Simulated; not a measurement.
Values are calculated unless marked as measured or tabulated.
All-electron atom: He II in 1s1. Code: a radial shooting solver on a logarithmic mesh with Libxc functionals. Model: Dirac Kohn-Sham, LDA (Slater exchange, VWN5 correlation), spin-unpolarised, spherical densities, finite nucleus; Gaussian nuclear charge, rms radius 1.6755 fm.

Unscreened Slater integrals over Kohn-Sham orbitals (cm^-1). Large and small components are both included. Empty in this configuration: 2s1/2.

| integral | value |
|---|---|
| F0(1s1/2,1s1/2) | 259990 |
| F0(1s1/2,2s1/2) | 73890 |
| G0(1s1/2,2s1/2) | 6498.9 |
| F0(2s1/2,2s1/2) | 52406 |

Cost: the run behind this needed 0.02 s of wall time on one thread of Arm Neoverse V2. The host was shared with other jobs.
